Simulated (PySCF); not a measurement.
IRb (SMILES [Rb][I]), singlet, geometry from GFN2-xTB (such geometries of metal compounds can be far from the true shape) (all electrons, no relativity).

Here is a job for PySCF.
```python
from pyscf import gto, scf, dft

mol = gto.Mole()
mol.atom = '''
    Rb   -0.00000000   -0.00000000   -1.91534858
    I     0.00000000    0.00000000    1.33713014
'''
mol.basis = '3-21g'
mol.verbose = 4
mol.build()

mf = dft.RKS(mol)
mf.xc = 'blyp'
mf.kernel()
mf.analyze()
```

### Question
Give the HOMO-LUMO gap at the level BLYP/3-21G run with PySCF.

### Answer
1.55 eV

### Question
What total energy does BLYP/3-21G give?

### Answer
-9816.569655 Ha

### Question
Give the HOMO energy at the level BLYP/3-21G.

### Answer
-3.77 eV

### Question
Predict the number of basis functions from BLYP/3-21G.

### Answer
57

### Question
Give the dipole moment at the level BLYP/3-21G.

### Answer
11.83 D
